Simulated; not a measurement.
Consider the substitution at a C–Se bond: `C[Se][SiH2]O` + `[OH][GeH2][SeH]` → `C[Se][GeH2][OH]` + `O[SiH2][SeH]`.

Computed with an electronic-structure code on PBE0-D4/def2-TZVP structures; ΔE is electronic, products minus reactants. CCSD(T)/CBS is the MP2 limit (def2-TZVPP, def2-QZVPP) plus CCSD(T) − MP2 in def2-TZVPP, frozen cores. Functionals use def2-TZVPP. B3LYP here is the variant with VWN-RPA as its local correlation; programs differ in this. For Ge, Se outer-core shells are correlated without core-valence functions, which leaves a few kJ/mol of doubt a bond. Scalar relativity is left out up to krypton. One conformer a species, not always the lowest.

```json
{"level": "PBE-D4", "ΔE (kcal/mol)": "-1.3", "difference from CCSD(T)/CBS": "0.0"}
{"level": "PBE0-D4", "ΔE (kcal/mol)": "-1.2", "difference from CCSD(T)/CBS": "0.1"}
{"level": "B3LYP-D4", "ΔE (kcal/mol)": "-1.2", "difference from CCSD(T)/CBS": "0.1"}
{"level": "ωB97M-V", "ΔE (kcal/mol)": "-1.2", "difference from CCSD(T)/CBS": "0.1"}
{"level": "B2PLYP", "ΔE (kcal/mol)": "-1.2", "difference from CCSD(T)/CBS": "0.1"}
{"level": "PBE", "ΔE (kcal/mol)": "-1.3", "difference from CCSD(T)/CBS": "0.0"}
{"level": "r2SCAN", "ΔE (kcal/mol)": "-1.2", "difference from CCSD(T)/CBS": "0.1"}
{"level": "PBE0", "ΔE (kcal/mol)": "-1.2", "difference from CCSD(T)/CBS": "0.1"}
{"level": "B3LYP", "ΔE (kcal/mol)": "-1.2", "difference from CCSD(T)/CBS": "0.1"}
{"level": "HF/def2-TZVPP", "ΔE (kcal/mol)": "-0.9", "difference from CCSD(T)/CBS": "0.4"}
{"level": "MP2/def2-TZVPP", "ΔE (kcal/mol)": "-1.3", "difference from CCSD(T)/CBS": "0.0"}
{"level": "SCS-MP2/def2-TZVPP", "ΔE (kcal/mol)": "-1.2", "difference from CCSD(T)/CBS": "0.1"}
{"level": "CCSD(T)/def2-TZVPP", "ΔE (kcal/mol)": "-1.3", "difference from CCSD(T)/CBS": "0.0"}
{"level": "MP2/def2-QZVPP", "ΔE (kcal/mol)": "-1.3", "difference from CCSD(T)/CBS": "0.0"}
{"level": "HF/CBS(def2)", "ΔE (kcal/mol)": "-0.8", "difference from CCSD(T)/CBS": "0.5"}
{"level": "CCSD/CBS(def2)", "ΔE (kcal/mol)": "-1.2", "difference from CCSD(T)/CBS": "0.1"}
{"level": "CCSD(T)/CBS", "ΔE (kcal/mol)": "-1.3", "difference from CCSD(T)/CBS": "0"}
```

Largest T1 diagnostic among the species: 0.011.

CCSD(T)/CBS has its own doubt, a few kJ/mol and more with outer-core shells, so smaller differences from it don't rank the levels.

Wall times of runs on species here (7 to 10 atoms): PBE-D4/def2-TZVPP single point (4 runs), 2 to 3.4 s each on 2 to 4 threads; B3LYP-D4/def2-TZVPP single point (4 runs), 3.7 to 6 s each on 2 to 4 threads; B97M-V/def2-TZVPP single point (2 runs), 9.5 to 15 s each on 2 threads; MP2/def2-QZVPP single point (4 runs), 17 to 29 s each on 2 to 4 threads; PBE0-D4/def2-TZVP relaxation (4 runs), 23 s to 3.8 min each on 2 to 4 threads; CCSD(T)/def2-TZVPP single point (4 runs), 59 s to 4 min each on 2 to 4 threads. They ran on Arm Neoverse V1 or Arm Neoverse V2. The hosts were shared, so the times are rough. The program was a development build.
